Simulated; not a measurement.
Input:

Input:
```yaml
crystal:
  periodic: [false, false, false]
  atoms:
    - {symbol: Si, position_ang: [-0.99002849, -0.31554438, -0.08848841]}
    - {symbol: S, position_ang: [1.21817006, 0.51379894, -0.49930339]}
    - {symbol: H, position_ang: [-0.79968165, -0.73982687, 1.29464744]}
    - {symbol: H, position_ang: [-1.70310338, 0.93172998, -0.31862585]}
    - {symbol: H, position_ang: [-1.00007615, -1.34282468, -1.11843111]}
    - {symbol: H, position_ang: [1.95300596, -0.43356742, 0.09082850]}
    - {symbol: H, position_ang: [1.35466083, 1.36277220, 0.52514169]}
basis:
  gaussian:
    orbitals: def2-TZVP
hamiltonian:
  xc: b3lyp
  dispersion: d3bj
total_charge: 1
relax: {f_tol: 0.002, max_steps: 150}
```

Q: What final total energy does it print?

A: -690.47977 Eh (B3LYP-D3(BJ)/def2-TZVP). The basis has 104 functions. The run takes around 20 core-seconds (rough).

It need not be the lowest isomer of its formula.
